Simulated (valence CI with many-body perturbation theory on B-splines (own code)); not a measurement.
## Which ion has this spectrum?

A relativistic CI+MBPT calculation for an atom or ion with 14 electrons gives these levels (Ry):

```csv
J,Parity,E,g
0,even,0.00,
1,even,56.99,1.48
2,even,57.80,1.15
2,odd,73.30,1.50
1,odd,75.57,1.04
2,odd,76.85,0.75
1,odd,81.17,0.89
2,odd,91.30,1.27
3,odd,91.48,1.09
1,even,93.57,0.46
2,even,94.27,1.10
3,even,107.60,1.33
2,even,108.88,1.03
2,even,115.48,1.31
```

The energies are calculated, and their last digits are not significant.

Problem. Which is it?
A. Th76+
B. Ac75+
C. Rn72+
D. Fr73+

Solution. D. Fr73+, ground level (3s^2 3p1/2^2) J=0.

Timing: the run behind this took 2 min on one thread of AMD EPYC 7R43 (Zen 3). The host was shared, so the time is rough.
